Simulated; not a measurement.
Input (B3LYP-D3(BJ)/def2-TZVP):

Input:
```yaml
crystal:
  periodic: [false, false, false]
  atoms:
    - {symbol: Ge, position_ang: [-0.00500216, 0.01891009, 0.91283081]}
    - {symbol: Cl, position_ang: [1.07401462, 1.27358308, -0.47795226]}
    - {symbol: Cl, position_ang: [-1.05350534, -1.25163625, -0.48686264]}
basis:
  gaussian:
    orbitals: def2-TZVP
hamiltonian:
  xc: b3lyp
  dispersion: d3bj
relax: {f_tol: 0.002, max_steps: 150}
```

Output:

```
Functional definition: B3LYP
integrals: 0.05 GiB planned
915 factors; their error is unknown
mean field: 0.48 GiB planned
mean field evaluation 1: about -81567.1897 eV, gradient 2.6e1 eV
mean field evaluation 2: about -81564.9931 eV, gradient 4.2e1 eV
mean field evaluation 4: about -81568.4722 eV, gradient 1.0e0 eV
mean field evaluation 8: about -81568.7509 eV, gradient 1.2e-1 eV
mean field evaluation 16: about -81568.7509 eV, gradient 1.7e-5 eV
mean field -81568.75094347 eV, -2997.5963078875 hartree, gradient 1.7e-5 eV, S^2 0.000000; 0 other end points of the search recorded, 0 dependent functions left out
the calculation of the forces begins
reference -81568.75116401 eV, -2997.5963159922 hartree; 33, 33 occupied and 89, 89 virtual orbitals, 915 factors
relax step   1: F+E_penalty+E_count = -81568.93194417 eV  Δ(F+E_penalty+E_count) = +0.000e0 eV  max|allowed force component| = 7.922e-1 eV/Å  Δτ_max = 0.0000 Å  (26 SCF iters, accepted)
these checks for a lower state are left out or cut short: starts, cluster_reference, orbital_swaps, neighbouring_geometries, increment
integrals: 0.05 GiB planned
915 factors; their error is unknown
mean field: 0.48 GiB planned
mean field -81568.78123490 eV, -2997.5974210769 hartree, gradient 4.7e-5 eV, S^2 0.000000; 0 other end points of the search recorded, 0 dependent functions left out
the calculation of the forces begins
reference -81568.78145749 eV, -2997.5974292569 hartree; 33, 33 occupied and 89, 89 virtual orbitals, 915 factors
relax step   2: F+E_penalty+E_count = -81568.95959304 eV  Δ(F+E_penalty+E_count) = -2.765e-2 eV  max|allowed force component| = 1.748e-1 eV/Å  Δτ_max = 0.0459 Å  (25 SCF iters, accepted)
these checks for a lower state are left out or cut short: starts, cluster_reference, orbital_swaps, neighbouring_geometries, increment
integrals: 0.05 GiB planned
915 factors; their error is unknown
mean field: 0.48 GiB planned
mean field -81568.78218637 eV, -2997.5974560426 hartree, gradient 4.2e-5 eV, S^2 0.000000; 0 other end points of the search recorded, 0 dependent functions left out
the calculation of the forces begins
reference -81568.78240886 eV, -2997.5974642190 hartree; 33, 33 occupied and 89, 89 virtual orbitals, 915 factors
relax step   3: F+E_penalty+E_count = -81568.96070872 eV  Δ(F+E_penalty+E_count) = -1.116e-3 eV  max|allowed force component| = 2.975e-3 eV/Å  Δτ_max = 0.0105 Å  (27 SCF iters, accepted)
these checks for a lower state are left out or cut short: starts, cluster_reference, orbital_swaps, neighbouring_geometries, increment
integrals: 0.05 GiB planned
915 factors; their error is unknown
mean field: 0.48 GiB planned
mean field evaluation 32: about -81568.7823 eV, gradient 2.6e-5 eV
mean field -81568.78225069 eV, -2997.5974584066 hartree, gradient 2.6e-5 eV, S^2 0.000000; 0 other end points of the search recorded, 0 dependent functions left out
the calculation of the forces begins
reference -81568.78247323 eV, -2997.5974665846 hartree; 33, 33 occupied and 89, 89 virtual orbitals, 915 factors
relax step   4: F+E_penalty+E_count = -81568.96071399 eV  Δ(F+E_penalty+E_count) = -5.272e-6 eV  max|allowed force component| = 1.200e-4 eV/Å  Δτ_max = 0.0011 Å  (20 SCF iters, accepted)
integrals: 0.05 GiB planned
915 factors; their error is unknown
mean field: 0.48 GiB planned
mean field -81568.78225069 eV, -2997.5974584066 hartree, gradient 2.6e-5 eV, S^2 0.000000; 1 other end points of the search recorded, 0 dependent functions left out
the calculation of the forces begins
reference -81568.78247323 eV, -2997.5974665846 hartree; 33, 33 occupied and 89, 89 virtual orbitals, 915 factors
Total energy: -81568.96093653 eV, -2997.6040249899 hartree
Atom 0 at    -0.005113     0.018968     0.923005 Å, force    -0.000001     0.000001     0.000120 eV/Å
Atom 1 at     1.101958     1.306654    -0.482922 Å, force     0.000047     0.000055    -0.000060 eV/Å
Atom 2 at    -1.081337    -1.284766    -0.492066 Å, force    -0.000046    -0.000056    -0.000060 eV/Å
Dipole moment:    -0.005004     0.002602     0.457535 e Å
```
